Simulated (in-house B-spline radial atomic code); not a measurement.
Whole-atom quantities along the 33-electron series, configuration [Ar] 3d10 4s2 4p3. Breit and QED terms are first order and not part of the total energy; the density at the nucleus is averaged over the nuclear charge. Computed with a radial B-spline atomic code at the basis-set limit: Dirac-Hartree-Fock, average of the configuration, finite nuclei.

```
  ion   Z  E/Z² (Eh)  Σ<r²> (bohr²)  n(0)/Z³ (bohr⁻³)  Lamb diamagnetic shielding (ppm)  repulsion over attraction  Breit energy (eV)  self-energy (eV)  vacuum polarisation (eV)  Dirac less non-relativistic energy (Eh)
Pb49+  82    -2.8509         1.2796            4.4808                           9757.21                   0.074527             632.27            571.25                   -115.78                                 -1379.21
Bi50+  83    -2.8632         1.2374            4.6767                           9934.71                   0.073503             659.22            599.87                   -123.41                                 -1458.32
Po51+  84    -2.8754         1.1972             4.875                           10114.8                   0.072496             687.04            629.75                    -131.5                                 -1541.14
At52+  85    -2.8877         1.1587             5.112                             10298                   0.071503             715.75            660.93                   -140.15                                 -1628.01
Rn53+  86          ?              ?                 ?                                 ?                          ?                  ?                 ?                         ?                                        ?
Fr54+  87          ?              ?                 ?                                 ?                          ?                  ?                 ?                         ?                                        ?
Ra55+  88     -2.925          1.053            5.7848                           10864.7                    0.06862             807.39            762.88                   -169.27                                 -1913.07
```

Fill in the row of Rn53+.

E/Z² (Eh): -2.9001; Σ<r²> (bohr²): 1.1219; n(0)/Z³ (bohr⁻³): 5.2833; Lamb diamagnetic shielding (ppm): 10483.5; repulsion over attraction: 0.07053; Breit energy (eV): 745.33; self-energy (eV): 693.45; vacuum polarisation (eV): -149.18; Dirac less non-relativistic energy (Eh): -1718.53.

Fill in the row of Fr54+.

E/Z² (Eh): -2.9125; Σ<r²> (bohr²): 1.0867; n(0)/Z³ (bohr⁻³): 5.5323; Lamb diamagnetic shielding (ppm): 10672.5; repulsion over attraction: 0.069568; Breit energy (eV): 775.88; self-energy (eV): 727.41; vacuum polarisation (eV): -158.93; Dirac less non-relativistic energy (Eh): -1813.62.

With what power of Z does the column «self-energy (eV)» change over this range?

A fit of the logarithm of its size against log Z from Z = 82 to 88 has slope 4.10. One-loop self-energy scales as Z⁴F(Zα), where F varies slowly.

Cost: 14 timed runs behind this took 0.04 to 1 s of wall time each (median 0.3 s), on one thread (processor not recorded).
